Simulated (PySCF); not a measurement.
From a computed spectrum to the compound

A species of 5 atoms with charge 0 has these harmonic modes (PBE0, small Gaussian bases with core potentials, PySCF 2.14.0):

```
cm⁻¹  km/mol  symmetry
  16     0.0        a2
  31    38.5        b1
  42    40.7        a1
 108     0.0        a1
 122    17.8        b2
 340     3.7        a1
 350   164.9        b2
2159    60.1        b2
2160    45.0        a1
```

Problem. Which species is it, and in which structure?

Solution. Sm(NC)2 (singlet in the valence; each metal's 4f electrons, 6 of them, lie in its core potential, out of spins and levels):
```xyz
5

Sm    0.0000    0.0000   -0.1083
N     2.2822    0.0000    0.8047
C     2.8047    0.0000   -0.2532
N    -2.2822    0.0000    0.8047
C    -2.8047    0.0000   -0.2532
```
Ideal gas at 298.15 K and 1 bar: S = 407.7 J/(mol K), Cp = 87.7 J/(mol K), H − H(0 K) = 22.5 kJ/mol (rigid rotor, harmonic modes, spin degeneracy alone, that of the 4f electrons in the core included; the modes under 60 cm⁻¹ make these uncertain). An lcecp potential fixes the number of 4f electrons, so in runs with it no electron can move into or out of that shell.
 The answer isn't unique; the calculation gave this one.

The PySCF run behind this (5 atoms in its input) took 30 s on 2 threads of Arm Neoverse V2. The host was shared, so the time is rough.
